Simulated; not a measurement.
The numbers below are computed, except where a source is named.
Q: Coulomb parameter of the 5f shell of the protactinium ion Pa2+ in the model configuration [Rn] 5f1 6d1 7s1, as a second difference U = [E(n + 0.5) + E(n - 0.5) - 2 E(n)] / (0.5)^2 with all orbitals relaxed. "Bare": the charge of the atom changes with n. "Screened": the 7s shell takes up the change at fixed total charge, which measures U(5f,5f) + U(7s,7s) - 2 U(5f,7s). Level of theory: Dirac Kohn-Sham, BLYP, spin-unpolarised, spherical densities, finite nucleus; open shells are shared between the two j in proportion to 2j + 1; Fermi nuclear charge, rms radius 5.6995 fm (a radial shooting solver on a logarithmic mesh with Libxc functionals). Estimate both.

A: U(bare) = 12.433 eV, U(screened by 7s) = 3.558 eV, against the Slater integral F0(5f,5f) = 16.965 eV with frozen orbitals.

Run times: 5 timed runs behind this needed 0.22 to 0.23 s of wall time each (median 0.23 s), on one thread (processor not recorded).
